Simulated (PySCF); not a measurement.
Order these species by their calculated properties.

Each SMILES stands for a single optimised conformer of the isolated species, non-relativistic unless stated; the electronic structure was computed with PySCF and density fitting.

Dipoles, sizes and rotational constants follow the conformer. The torsions of the flexible species, by atom-mapped SMILES:
- `[CH3:1][PH:2][c:3]1[cH:4][cH:5][c:6]([CH3:7])[cH:8][cH:9]1`: C1–P2–C3–C4 79°
- `[CH3:1][C@@H:2]1[C@@H:3]([F:4])[C@@H:5]1[O:6][CH:7]([F:8])[F:9]`: C3–C5–O6–C7 73°, C5–O6–C7–F8 -80°
- `[CH2:1]=[CH:2][C@:3]([CH3:4])([F:5])[O:6][CH:7]([F:8])[F:9]`: C1–C2–C3–C4 -100°, C2–C3–O6–C7 65°, C3–O6–C7–F8 -123°

**Question.** Rank by smallest rotational constant, highest first (PBE0-D3(BJ)/def2-SVP).
A. `CPc1ccc(C)cc1`
B. `C=C[C@](C)(F)OC(F)F`
C. `Cc1cpcc(C)c1C`
D. `C[C@@H]1[C@@H](F)[C@@H]1OC(F)F`

**Answer.** B (1.023 GHz), D (0.850 GHz), C (0.798 GHz), A (0.665 GHz).

**Question.** Give the two extremes of that set in cm⁻¹.

**Answer.** `CPc1ccc(C)cc1`: 0.0222 cm⁻¹; `C=C[C@](C)(F)OC(F)F`: 0.0341 cm⁻¹.

**Question.** Rank by HOMO–LUMO gap, highest first (B3LYP/def2-SVPD at PBE0-D3(BJ)/def2-SVP geometries).
A. `Cc1cpcc(C)c1C`
B. `C[S][Cu]<-[AsH3]`
C. `C[C@@H]1[C@@H](F)[C@@H]1OC(F)F`
D. `C=C[C@](C)(F)OC(F)F`

**Answer.** C (8.20 eV), D (7.28 eV), A (5.07 eV), B (3.86 eV).

**Question.** By how much do the two ends of that ranking differ?

**Answer.** By 4.34 eV, between `C[C@@H]1[C@@H](F)[C@@H]1OC(F)F` and `C[S][Cu]<-[AsH3]`.

**Question.** Rank by lowest triplet excitation (Tamm–Dancoff), lowest first (TDA B3LYP/def2-SVPD at PBE0-D3(BJ)/def2-SVP geometries).
A. `C[S][Cu]<-[AsH3]`
B. `C=C[C@](C)(F)OC(F)F`
C. `C[C@@H]1[C@@H](F)[C@@H]1OC(F)F`
D. `Cc1cpcc(C)c1C`

**Answer.** A (2.98 eV), D (3.15 eV), B (4.42 eV), C (6.94 eV).

**Question.** Rank by lowest singlet excitation, highest first (TDDFT B3LYP/def2-SVPD at PBE0-D3(BJ)/def2-SVP geometries).
A. `Cc1cpcc(C)c1C`
B. `C[C@@H]1[C@@H](F)[C@@H]1OC(F)F`
C. `C[S][Cu]<-[AsH3]`
D. `C=C[C@](C)(F)OC(F)F`

**Answer.** B (7.17 eV), D (7.03 eV), A (4.59 eV), C (3.03 eV).

**Question.** Rank by HOMO energy, lowest first (B3LYP/def2-SVPD at PBE0-D3(BJ)/def2-SVP geometries).
A. `c1(c(c(C)cpc1)C)C`
B. `C[C@@H]1[C@@H](F)[C@@H]1OC(F)F`
C. `C[S][Cu]<-[AsH3]`
D. `C=C[C@](C)(F)OC(F)F`

**Answer.** D (-8.21 eV), B (-7.93 eV), A (-6.42 eV), C (-5.16 eV).

**Question.** By how much do the two ends of that ranking differ?

**Answer.** By 3.05 eV, between `C[S][Cu]<-[AsH3]` and `C=C[C@](C)(F)OC(F)F`.

**Question.** Rank by static isotropic polarisability, lowest first (B3LYP/def2-SVPD at PBE0-D3(BJ)/def2-SVP geometries).
A. `C[C@@H]1[C@@H](F)[C@@H]1OC(F)F`
B. `F[C@](C)(OC(F)F)C=C`
C. `C[S][Cu]<-[AsH3]`
D. `CC1=CP=CC(C)=C1C`

**Answer.** A (65.8 au), B (68.3 au), C (100.5 au), D (121.9 au).

**Question.** Give the two extremes of that set as polarisability volumes in Å³.

**Answer.** `C[C@@H]1[C@@H](F)[C@@H]1OC(F)F`: 9.75 Å³; `Cc1cpcc(C)c1C`: 18.07 Å³.

Wall time of the runs: PBE0-D3(BJ)/def2-SVP geometry optimisation (4 runs, 16 to 20 atoms), 74 s to 4.1 min each; TDDFT B3LYP/def2-SVPD (4 runs, 10 to 20 atoms), 33 s to 7.4 min each. They ran on one thread of various Arm Neoverse and Intel Xeon processors. Each time covers all that its run computed. The hosts were shared with other jobs, which can slow a run.
